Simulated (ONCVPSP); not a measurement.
# Building the ONCV potential for Mo (PBE, scalar-relativistic).

Input for ONCVPSP 4.0.1:

```
# ATOM AND REFERENCE CONFIGURATION
# atsym  z   nc   nv     iexc    psfile
  Mo 42.00    8    2        4      upf
#
#   n    l    f
    1    0    2.00
    2    0    2.00
    2    1    6.00
    3    0    2.00
    3    1    6.00
    3    2   10.00
    4    0    2.00
    4    1    6.00
    4    2    5.00
    5    0    0.50
#
# PSEUDOPOTENTIAL AND OPTIMIZATION
# lmax
    3
#
#   l,   rc,      ep,       ncon, nbas, qcut
    0    2.40    0.00    4    9    2.30
    1    2.40    0.34    4    7    3.30
    2    2.60    0.00    4    8    6.00
    3    2.40    0.10    3    7    4.00
#
# LOCAL POTENTIAL
# lloc, lpopt,  rc(5),   dvloc0
    4    1    2.30    1.00
#
# VANDERBILT-KLEINMAN-BYLANDER PROJECTORs
# l, nproj, debl
    0    2    2.20
    1    2    2.20
    2    2    1.40
    3    1    2.20
#
# MODEL CORE CHARGE
# icmod, fcfact, rcfact
    3    1.75    1.30
#
# LOG DERIVATIVE ANALYSIS
# epsh1, epsh2, depsh
   -2.00    5.00    0.02
#
# OUTPUT GRID
# rlmax, drl
    6.00    0.01
#
# TEST CONFIGURATIONS
# ncnf
    4
# nvcnf
#   n    l    f
    2
    4    2    5.00
    5    0    1.00
#
    2
    4    2    5.00
    5    0    0.00
#
    2
    4    2    4.00
    5    0    0.00
#
    2
    4    2    2.00
    5    0    0.00
#
```

Command:

```bash
oncvpsp.x < Mo.dat > Mo.out
```

Resulting log (shortened: citation, most of the input echo, consistency checks and plot data are left out):

```
ONCVPSP  (Optimized Norm-Conservinng Vanderbilt PSeudopotential)
scalar-relativistic version 4.0.1

#   n    l    f        energy (Ha)
    1    0    2.00    -7.2858846E+02
    2    0    2.00    -1.0300082E+02
    2    1    6.00    -9.2091433E+01
    3    0    2.00    -1.7629035E+01
    3    1    6.00    -1.4053730E+01
    3    2   10.00    -8.2374419E+00
    4    0    2.00    -2.4829262E+00
    4    1    6.00    -1.5332737E+00
    4    2    5.00    -2.5501703E-01
    5    0    0.50    -2.5206680E-01

Reference configufation results
  iterations    24
  all-electron total energy (Ha)   -4.04851913D+03

Begin loop to  construct optimized pseudo wave functions
and semi-local pseudopoentials for all angular momenta

   Wellstate for l =  0  n =  7
     eigenvalue =   1.9479
     asymptotic potential =   2.4479
     half-point radius =  4.4157

Calculating optimized projector #   1

 for l=   0

    Fraction of norm inside rc  0.196300
    Optimizing pswf for qcut=   2.30 a_B^-1,  ecut=   2.65 Ha
    Residual kinetic energy error=  9.80D-04 Ha

    Energy error per electron        Cutoff
         Ha          eV             Ha
         0.01000     0.27211        1.57
         0.00100     0.02721        2.70
         0.00010     0.00272        9.25
         0.00001     0.00027       36.23

Calculating optimized projector #   2

 for l=   0

    Fraction of norm inside rc  0.137328
    Optimizing pswf for qcut=   2.30 a_B^-1,  ecut=   2.65 Ha
    Residual kinetic energy error=  1.84D-01 Ha

    Energy error per electron        Cutoff
         Ha          eV             Ha
         0.01000     0.27211        7.22
         0.00100     0.02721       33.14
         0.00010     0.00272       53.58
         0.00001     0.00027       69.27

   Wellstate for l =  1  n =  6
     eigenvalue =   0.3400
     asymptotic potential =   0.8400
     half-point radius =  7.0251

   Wellstate for l =  1  n =  7
     eigenvalue =   2.5400
     asymptotic potential =   3.0400
     half-point radius =  4.1861

Calculating optimized projector #   1

 for l=   1

    Fraction of norm inside rc  0.113847
    Optimizing pswf for qcut=   3.29 a_B^-1,  ecut=   5.43 Ha
    Residual kinetic energy error=  2.43D-03 Ha

    Energy error per electron        Cutoff
         Ha          eV             Ha
         0.01000     0.27211        1.58
         0.00100     0.02721       13.70
         0.00010     0.00272       24.98
         0.00001     0.00027       34.44

Calculating optimized projector #   2

 for l=   1

    Fraction of norm inside rc  0.152502
    Optimizing pswf for qcut=   3.29 a_B^-1,  ecut=   5.43 Ha
    Residual kinetic energy error=  1.44D-01 Ha

    Energy error per electron        Cutoff
         Ha          eV             Ha
         0.01000     0.27211        8.64
         0.00100     0.02721       27.44
         0.00010     0.00272       35.06
         0.00001     0.00027       46.00

   Wellstate for l =  2  n =  6
     eigenvalue =   1.1450
     asymptotic potential =   1.6450
     half-point radius =  5.0287

Calculating optimized projector #   1

 for l=   2

    Fraction of norm inside rc  0.802404
    Optimizing pswf for qcut=   6.00 a_B^-1,  ecut=  17.97 Ha
    Residual kinetic energy error=  7.36D-07 Ha

    Energy error per electron        Cutoff
         Ha          eV             Ha
         0.01000     0.27211       10.10
         0.00100     0.02721       12.67
         0.00010     0.00272       14.69
         0.00001     0.00027       16.25

Calculating optimized projector #   2

 for l=   2

    Fraction of norm inside rc  0.196303
    Optimizing pswf for qcut=   6.00 a_B^-1,  ecut=  17.97 Ha
    Residual kinetic energy error=  8.33D-06 Ha

    Energy error per electron        Cutoff
         Ha          eV             Ha
         0.01000     0.27211       10.77
         0.00100     0.02721       13.63
         0.00010     0.00272       15.88
         0.00001     0.00027       17.81

   Wellstate for l =  3  n =  4
     eigenvalue =   0.1000
     asymptotic potential =   0.6000
     half-point radius = 14.4071

Calculating optimized projector #   1

 for l=   3

    Fraction of norm inside rc  0.003874
    Optimizing pswf for qcut=   3.99 a_B^-1,  ecut=   7.97 Ha
    Residual kinetic energy error=  1.65D-05 Ha

    Energy error per electron        Cutoff
         Ha          eV             Ha
         0.01000     0.27211        0.66
         0.00100     0.02721        2.39
         0.00010     0.00272        5.75
         0.00001     0.00027        9.34

Construct Vanderbilt / Kleinmman-Bylander projectors

B matrix Hermiticity error, ll=   0
   1   2   -9.2392E-05

  Orthonormal projector coefficients  3.8434E+00  7.3826E-01

B matrix Hermiticity error, ll=   1
   1   2    8.7103E-05

  Orthonormal projector coefficients -3.9567E+00  1.3441E+00

B matrix Hermiticity error, ll=   2
   1   2   -8.4887E-05

  Orthonormal projector coefficients -3.0944E+00 -8.2780E-01

Model core correction analysis
  based on d2Exc/dn_idn_j

d2excae - all-electron derivatives

   -1.872328D-02   -1.280474D-02
   -1.280287D-02   -3.205952D-02

d2excps - pseudofunction derivatives with no core correction

   -3.290798D-02   -1.513659D-02
   -1.513103D-02   -3.469158D-02

rms 2nd derivative error    7.399174E-03

rmatch, rhocmatch    1.7089    0.9787

Teter function model core charge with specified parameters

d2excps - pseudofunction derivatives with core correction

   -2.813048D-02   -1.457198D-02
   -1.456818D-02   -3.393762D-02

rms 2nd derivative error    4.956362E-03

Pseudoatom total energy   -7.631288

Diagnostic tests using Vanderbilt-Kleinman-Bylander pseudopotentials
  1 or more projectors used as specified by nproj input data

   l    rcore       rmatch      e in        delta e   norm test  slope test

   0   2.4032411   2.4762087  -0.2520668   0.0000000   1.0000142   1.0000097
   0   2.4032411   2.4762087   1.9479332   0.0000004   1.0003678   1.0003678

   1   2.4032411   2.4762087   0.3400000   0.0000055   1.0002937   1.0002937
run_diag: lschvkbbe ERROR   2   3   1  60  2.54000000E+00  2.23600000E+00
   1   2.4032411   2.4762087   2.5400000  -0.3040000  15.9973623   1.0593129

   2   2.6131785   2.6925202  -0.2550170  -0.0000005   1.0000548   1.0000588
   2   2.6131785   2.6925202   1.1449830   0.0000127   1.0000791   1.0000792

   3   2.4032411   2.4762087   0.1000000  -0.0002137   1.0000245   1.0000245

 Testing for bound ghosts
   n   l    E NL Schr. Eq   E Basis Diag.   E Cutoff

   1   0       -0.252067       -0.245376     59.90

       1                       -0.681962     38.09  WARNING - GHOST(-)
   2   1       -0.121495       -0.092677     38.09

   3   2       -0.255018       -0.254758     50.51

 Testing for highly-localized positive-energy ghosts
       l    <radius>/rc     E Basis Diag.   E Cutoff

       0        0.342389        2.377486     59.90  WARNING - GHOST(+)

Test configuration 0

   n   l     f        eae           eps        diff
   1   0  2.0000 -728.58846405
   2   0  2.0000 -103.00082049
   2   1  6.0000  -92.09143347
   3   0  2.0000  -17.62903498
   3   1  6.0000  -14.05373026
   3   2 10.0000   -8.23744190
   4   0  2.0000   -2.48292620
   4   1  6.0000   -1.53327375
   4   2  5.0000   -0.25501703   -0.25501756   -5.38D-07
   5   0  0.5000   -0.25206680   -0.25206676    4.47D-08

    Total energies and differences
      AE_ref= -4.04851913D+03  AE_tst= -4.04851913D+03  dif=  0.00D+00
      PS_ref= -7.63128793D+00  PS_tst= -7.63128793D+00  dif= -3.11D-14
      PSP excitation error=  3.11D-14

Test configuration 1

   n   l     f        eae           eps        diff
   1   0  2.0000 -728.47039780
   2   0  2.0000 -102.88456092
   2   1  6.0000  -91.97505839
   3   0  2.0000  -17.51227143
   3   1  6.0000  -13.93697492
   3   2 10.0000   -8.12082945
   4   0  2.0000   -2.36471407
   4   1  6.0000   -1.41432009
   4   2  5.0000   -0.13792070   -0.13840634   -4.86D-04
   5   0  1.0000   -0.15018184   -0.15046615   -2.84D-04

    Total energies and differences
      AE_ref= -4.04851913D+03  AE_tst= -4.04861934D+03  dif= -1.00D-01
      PS_ref= -7.63128793D+00  PS_tst= -7.73161451D+00  dif= -1.00D-01
      PSP excitation error=  1.15D-04

Test configuration 2

   n   l     f        eae           eps        diff
   1   0  2.0000 -728.71926635
   2   0  2.0000 -103.12951684
   2   1  6.0000  -92.22026278
   3   0  2.0000  -17.75824307
   3   1  6.0000  -14.18292710
   3   2 10.0000   -8.36647840
   4   0  2.0000   -2.61340332
   4   1  6.0000   -1.66434364
   4   2  5.0000   -0.38270971   -0.38175430    9.55D-04

    Total energies and differences
      AE_ref= -4.04851913D+03  AE_tst= -4.04836612D+03  dif=  1.53D-01
      PS_ref= -7.63128793D+00  PS_tst= -7.47845378D+00  dif=  1.53D-01
      PSP excitation error=  1.71D-04

Test configuration 3

   n   l     f        eae           eps        diff
   1   0  2.0000 -729.15509199
   2   0  2.0000 -103.56975447
   2   1  6.0000  -92.66017218
   3   0  2.0000  -18.19629598
   3   1  6.0000  -14.62097519
   3   2 10.0000   -8.80496008
   4   0  2.0000   -3.04115194
   4   1  6.0000   -2.08554804
   4   2  4.0000   -0.76537044   -0.76607992   -7.09D-04

    Total energies and differences
      AE_ref= -4.04851913D+03  AE_tst= -4.04779792D+03  dif=  7.21D-01
      PS_ref= -7.63128793D+00  PS_tst= -6.91062640D+00  dif=  7.21D-01
      PSP excitation error=  5.45D-04

Test configuration 4

   n   l     f        eae           eps        diff
   1   0  2.0000 -730.26610274
   2   0  2.0000 -104.69644557
   2   1  6.0000  -93.78599905
   3   0  2.0000  -19.30676741
   3   1  6.0000  -15.73134609
   3   2 10.0000   -9.91744536
   4   0  2.0000   -4.09037174
   4   1  6.0000   -3.11147505
   4   2  2.0000   -1.70170802   -1.70700577   -5.30D-03

    Total energies and differences
      AE_ref= -4.04851913D+03  AE_tst= -4.04536335D+03  dif=  3.16D+00
      PS_ref= -7.63128793D+00  PS_tst= -4.46837811D+00  dif=  3.16D+00
      PSP excitation error= -7.13D-03
```

Note: ghosts flagged at negative energy: p at -18.6 eV; GHOST(+) flagged for s at 64.7 eV. A true bound ghost makes a file unfit for plane-wave use.

The run took about 4.1 s on one core of a shared server CPU.
